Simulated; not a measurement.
Problem. Ionisation ladder of radon, from Rn XLV to Rn LXVI. Each ion is in the ground configuration listed by NIST, and IE = E(next ion) - E(this ion). All-electron calculation, scalar-relativistic Kohn-Sham, SCAN, spin-polarised, spherical densities, finite nucleus; open shells are filled with parallel spins first (spin-orbit coupling, left out, can overturn this in heavy ions); meta-GGA in the generalised Kohn-Sham scheme; Fermi nuclear charge, rms radius 5.6915 fm. Program: a radial shooting solver on a logarithmic mesh with Libxc functionals.

species        configuration  IE, Delta-SCF (eV)  <r> HOMO (bohr)
Rn XLV              [Kr] 4d6              2302.8            0.344
Rn XLVI             [Kr] 4d5              2388.7            0.342
Rn XLVII            [Kr] 4d4              2454.3            0.339
Rn XLVIII           [Kr] 4d3              2520.2            0.337
Rn XLIX             [Kr] 4d2              2586.2            0.335
Rn L                [Kr] 4d1              2652.3            0.333
Rn LI                   [Kr]              3008.1            0.335
Rn LII     [Ar] 3d10 4s2 4p5              3072.5            0.333
Rn LIII    [Ar] 3d10 4s2 4p4                   ?            0.332
Rn LIV     [Ar] 3d10 4s2 4p3                   ?            0.330
Rn LV      [Ar] 3d10 4s2 4p2              3290.1            0.329
Rn LVI     [Ar] 3d10 4s2 4p1              3354.3            0.327
Rn LVII        [Ar] 3d10 4s2              3712.1            0.316
Rn LVIII       [Ar] 3d10 4s1              3788.7            0.314
Rn LIX             [Ar] 3d10              6234.7            0.146
Rn LX               [Ar] 3d9                   ?            0.145
Rn LXI              [Ar] 3d8              6541.1            0.144
Rn LXII             [Ar] 3d7                   ?            0.143
Rn LXIII            [Ar] 3d6              6848.2            0.142
Rn LXIV             [Ar] 3d5              7061.9            0.141
Rn LXV              [Ar] 3d4              7223.1            0.140
Rn LXVI             [Ar] 3d3              7384.5            0.139

Estimate the withheld Delta-SCF values.

Solution. Rn LIII: 3135.4 eV (NIST 3082); Rn LIV: 3224.4 eV (NIST 3149); Rn LX: 6387.7 eV (NIST 6318); Rn LXII: 6694.7 eV (NIST 6646).

Time and hardware: 23 timed runs behind this needed 0.13 to 1.8 s of wall time each (median 0.18 s), on one thread (processor not recorded).
